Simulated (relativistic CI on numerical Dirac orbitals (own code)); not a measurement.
## Cn XLIV: q coefficients and field-shift factors

Method of calculation: Dirac-Coulomb-Breit CI, KLI orbitals optimised for each configuration, derivatives by finite differences, unscaled Slater integrals, QED left out (own radial code, finite nucleus).

Configurations in the expansion (outside the closed core [Kr] 4d10 4f14): 5s²5p⁶5d, 5s²5p⁶5f, 5s²5p⁵5d², 5s²5p⁵5d5f, 5s²5p⁶6s, 5s5p⁶5d², 5s²5p⁶6p. Double excitations out of closed p, d and f shells are left out; levels of such configurations are missing from the list, as are those of other unlisted configurations, and high levels can miss mixing partners.

With x = (α/α₀)² − 1 an excitation energy changes as ω = ω₀ + qx; K = 2q/ω₀ is the relative enhancement. Terms are leading LS components, so labels can repeat. The field-shift factor is F = δν/δ⟨r²⟩ for the transition from the lowest level.

Lowest level 5s²5p⁶5d ²D3/2.

| Level | ω₀ (cm⁻¹) | q (cm⁻¹) | F (GHz/fm²) |
| --- | --- | --- | --- |
| 5s²5p⁶5d ²D5/2 | 337421 | 345300 | 131 |
| 5s²5p⁵5d² ⁴D°3/2 | 1324612 | 93220 | 276 |
| 5s²5p⁵5d² ⁴D°1/2 | 1336728 | 106800 | 281 |
| 5s²5p⁵5d² ⁴F°5/2 | 1353064 | 97610 | 279 |
| 5s²5p⁵5d² ²G°7/2 | 1362855 | 92100 | 277 |
| 5s²5p⁵5d² ²P°3/2 | 1420469 | 100700 | 285 |
| 5s²5p⁵5d² ⁴D°5/2 | 1640625 | 436000 | 404 |
| 5s²5p⁵5d² ⁴G°9/2 | 1665484 | 436500 | 407 |
| 5s²5p⁵5d² ⁴F°7/2 | 1670580 | 440200 | 409 |
| 5s²5p⁵5d² ⁴D°3/2 | 1684417 | 442900 | 406 |
| 5s²5p⁵5d² ⁴P°5/2 | 1687347 | 440900 | 409 |
| 5s²5p⁵5d² ²H°11/2 | 1697954 | 437500 | 411 |
| 5s²5p⁵5d² ²G°7/2 | 1701055 | 436700 | 409 |

At this charge energies of transitions that change n are usually good to better than 1 %, and those within a shell (Δn = 0) to a few per cent.

Which transition from the lowest level has the largest |K|?

5s²5p⁶5d ²D5/2 at 337421 cm⁻¹, K = 2.05.
